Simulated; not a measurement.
`[SnH3][CH2][SnH3]` + `B[SiH2]Cl` → `B[SiH](Cl)[SnH3]` + `[CH3][SnH3]` at 400 K and 1 bar (formal exchange of groups at the Sn–C bond).

Isolated molecules relaxed with PBE0-D4/def2-TZVP; ΔE leaves out vibrations. CBS: MP2 limit from def2 TZ/QZ plus the TZ coupled-cluster correction, frozen cores. def2 core potentials past Kr. For Sn outer-core shells are correlated without core-valence functions, which leaves a few kJ/mol of doubt a bond.

```tsv
species	CCSD(T)/CBS energy (Eh)	H − E (kJ/mol)	S (J/(mol·K))
`[SnH3][CH2][SnH3]`	-470.86997	210.4	420.2
`B[SiH2]Cl`	-776.05948	124.9	329.6
`B[SiH](Cl)[SnH3]`	-991.28328	172.9	428.7
`[CH3][SnH3]`	-255.66383	170.6	309.1
```

H − E and S are ideal-gas, rigid-rotor, harmonic terms from PBE0-D4/def2-TZVP, for one conformer and one mirror image of each species. 1 Eh = 2625.50 kJ/mol, R = 8.31446 J/(mol·K).

Q: By hand: ΔE, ΔH, ΔS and ΔG.

A: ΔE = (-991.28328) + (-255.66383) − (-470.86997) − (-776.05948) = -0.01766 Eh = -46.4 kJ/mol. Δ(H − E) = 172.9 + 170.6 − 210.4 − 124.9 = 8.2, so ΔH = -38.2 kJ/mol. ΔS = 428.7 + 309.1 − 420.2 − 329.6 = -12.0 J/(mol·K). ΔG = -38.2 − 400 × (-12.0)/1000 = -33.4 kJ/mol.

Q: By hand: the equilibrium constant, and the temperature at which ΔG would vanish if ΔH and ΔS stayed fixed.

A: log₁₀ K = −ΔG/(RT ln 10) = 4.4. ΔG = 0 at ΔH/ΔS = 3183 K, far beyond where these terms or the molecules hold.

The number of gas molecules stays the same, so ΔS is small and ΔH decides. A doubt of 5 kJ/mol in ΔE shifts log₁₀ K by 0.7 here. Other conformers and mirror images would add mixing entropy, several J/(mol·K) or more a flexible species. Modes under 60 cm⁻¹, often nearly free rotors, make the harmonic entropy too high. These are equilibria of isolated gas molecules and say nothing of rates. Largest T1 diagnostic: 0.013 (customary marks: 0.02 for closed shells, 0.045 for open ones).

Wall times of runs on species here (7 to 11 atoms): PBE0-D4/def2-TZVP relaxation (4 runs), 4.8 s to 3 min each; PBE0-D4/def2-TZVP vibrational analysis (4 runs), 30 s to 6.9 min each. They ran on 2 to 4 threads of Arm Neoverse V2 or Intel Xeon Platinum 8488C (where recorded). Some hosts were shared, so the times are rough. The program was a development build.
